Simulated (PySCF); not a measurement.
Species: ZnCl2(py)2, C10H10Cl2N2Zn (singlet state).
Bonds: Zn1–Cl2, Zn1–Cl3, Zn1–N4, Zn1–N15, N4–C5, N4–C9, C5–C6, C6–C7, C7–C8, C8–C9, N15–C16, N15–C20, C16–C17, C17–C18, C18–C19, C19–C20. Hydrogens: H10 on C5; H11 on C6; H12 on C7; H13 on C8; H14 on C9; H21 on C16; H22 on C17; H23 on C18; H24 on C19; H25 on C20.

Method: PySCF 2.14.0, PBE0-D3(BJ)/def2-SVP geometry optimisation, gas phase; density fitting, grid level 1; the optimiser is geomeTRIC in internal coordinates, started from a GFN2-xTB structure with every atom displaced at random (about 0.03 Å).

Step 2: E = -86927.9681 eV
```
atom  x, y, z in Å  |  force x, y, z in eV/Å
Zn1     1.5771   -0.0111    1.0660   -0.324   0.143  -0.171
Cl2     0.9473   -0.1205    3.1888    0.035   0.119   0.094
Cl3     3.3463    0.1094   -0.2391    0.192  -0.057  -0.078
N4      0.4791    1.6984    0.3533    0.545   0.360  -0.968
C5     -0.5415    2.1650    1.0577   -0.131  -0.126   0.145
C6     -1.2696    3.2576    0.6380    0.359   0.246  -0.692
C7     -0.8604    3.8725   -0.5553   -1.018   1.238  -0.156
C8      0.2133    3.4518   -1.3296   -0.261  -1.026   1.245
C9      0.8350    2.3250   -0.7877    1.113  -0.642  -0.430
H10    -0.7425    1.6326    1.9781   -0.145  -0.219   0.450
H11    -2.1188    3.6113    1.2223   -0.007   0.134  -0.067
H12    -1.4139    4.7527   -0.8952   -0.135   0.039   0.045
H13     0.5332    3.9253   -2.2708   -0.100  -0.169   0.419
H14     1.7196    1.8889   -1.2816   -0.180  -0.052   0.172
N15     0.4821   -1.6595    0.3041    0.329  -0.219  -0.398
C16     0.8097   -2.2241   -0.8689    0.373   0.470  -0.045
C17     0.1832   -3.3682   -1.3533    0.095   0.449   0.532
C18    -0.8206   -3.9405   -0.5930   -0.500  -0.031   0.559
C19    -1.1630   -3.3421    0.6304   -0.319  -0.420  -0.046
C20    -0.4684   -2.2149    1.0537   -0.363   0.165   0.480
H21     1.6310   -1.7246   -1.4170   -0.270  -0.157   0.212
H22     0.4877   -3.8022   -2.2853    0.237  -0.223  -0.646
H23    -1.3323   -4.8466   -0.9452    0.037   0.178   0.125
H24    -1.9707   -3.7476    1.2628    0.334   0.069  -0.220
H25    -0.6527   -1.7248    2.0374    0.104  -0.270  -0.563
```

Step 3: E = -86928.0933 eV
```
atom  x, y, z in Å  |  force x, y, z in eV/Å
Zn1     1.5959   -0.0260    1.0801   -0.293   0.106   0.082
Cl2     1.0758   -0.0152    3.2394   -0.016  -0.028  -0.032
Cl3     3.3385    0.0459   -0.2863    0.139  -0.045  -0.047
N4      0.4944    1.6509    0.3733    0.257   0.342  -0.400
C5     -0.5067    2.1951    1.0573   -0.451  -0.501   0.619
C6     -1.2692    3.2757    0.6270    0.060   0.214  -0.249
C7     -0.9368    3.8759   -0.5882    0.263  -0.537   0.351
C8      0.1430    3.3197   -1.2701    0.486   0.339  -0.934
C9      0.8452    2.2198   -0.7860   -0.314   0.120   0.311
H10    -0.7012    1.6939    2.0065   -0.114   0.024   0.230
H11    -2.1007    3.6446    1.2288    0.039  -0.047   0.116
H12    -1.4811    4.7427   -0.9748    0.051  -0.091  -0.008
H13     0.4877    3.7513   -2.2159   -0.108   0.025   0.050
H14     1.7238    1.7840   -1.2772   -0.113   0.042  -0.085
N15     0.4833   -1.6629    0.3398    0.403  -0.014   0.123
C16     0.8459   -2.1805   -0.8404   -0.102   0.168   0.245
C17     0.2028   -3.2949   -1.3623    0.082   0.092   0.029
C18    -0.8298   -3.8727   -0.6338   -0.337  -0.098   0.184
C19    -1.1972   -3.3227    0.5975    0.114  -0.244   0.005
C20    -0.4796   -2.2311    1.0709   -0.304   0.376   0.010
H21     1.6904   -1.6712   -1.3282   -0.148  -0.102  -0.010
H22     0.5172   -3.6917   -2.3217    0.050  -0.148  -0.202
H23    -1.3561   -4.7563   -1.0110    0.049   0.090  -0.032
H24    -2.0060   -3.7529    1.1994    0.142   0.044  -0.095
H25    -0.6895   -1.7577    2.0466    0.163  -0.127  -0.263
```

Problem. Estimate the geometry and energy of step 4. (The exact step hangs on the optimiser's Hessian estimate; all steps are aligned on step 3, rigid shifts and turns removed.)

Solution. E = -86928.1413 eV, largest force 0.982 eV/Å
```
atom  x, y, z in Å  |  force x, y, z in eV/Å
Zn1     1.5830   -0.0004    1.0840   -0.140   0.111  -0.116
Cl2     0.9783    0.0146    3.2202    0.002  -0.057   0.040
Cl3     3.3787    0.0552   -0.2121    0.108  -0.033  -0.048
N4      0.5015    1.6668    0.3429   -0.079  -0.424   0.606
C5     -0.5152    2.1286    1.0884    0.273   0.405  -0.852
C6     -1.2339    3.2323    0.6324   -0.491   0.055   0.528
C7     -0.9136    3.8546   -0.5713    0.245  -0.263   0.056
C8      0.1556    3.3471   -1.3055   -0.078   0.113  -0.050
C9      0.8407    2.2461   -0.8078   -0.064  -0.014   0.074
H10    -0.7125    1.6176    2.0440    0.119   0.081  -0.227
H11    -2.0574    3.6081    1.2426   -0.044   0.033   0.010
H12    -1.4787    4.7209   -0.9231   -0.006  -0.014   0.024
H13     0.4635    3.7987   -2.2478    0.027   0.024  -0.075
H14     1.7015    1.8028   -1.3158    0.069  -0.029  -0.024
N15     0.5021   -1.6434    0.3201   -0.077  -0.062   0.158
C16     0.8512   -2.1871   -0.8452   -0.079  -0.137  -0.135
C17     0.1997   -3.3070   -1.3531   -0.030  -0.159  -0.201
C18    -0.8440   -3.8742   -0.6171    0.212   0.066  -0.145
C19    -1.1903   -3.3079    0.6051    0.104   0.137  -0.060
C20    -0.4868   -2.1883    1.0356    0.047   0.045   0.072
H21     1.6866   -1.7034   -1.3573    0.091   0.025  -0.041
H22     0.5151   -3.7334   -2.3160   -0.082   0.111   0.239
H23    -1.3705   -4.7548   -0.9890   -0.016  -0.041  -0.032
H24    -1.9858   -3.7243    1.2205   -0.070  -0.021   0.067
H25    -0.6786   -1.7055    1.9958   -0.042   0.049   0.131
```

The energy changes by -0.0480 eV. The first-order estimate −F·Δx gives -0.2130 eV and the mean of the old and new forces, exact on a quadratic surface, -0.0489 eV. The step makes an angle of 68° with the force vector and moves no atom by more than 0.104 Å.

What follows is the cost of the whole optimisation. Hardware: 2 threads of an Intel Xeon 6975P-C, shared host with 192 logical CPUs at a one-minute load of 50. Cost: 6.6 min wall, 15 min CPU, 2.7 GiB resident at most.
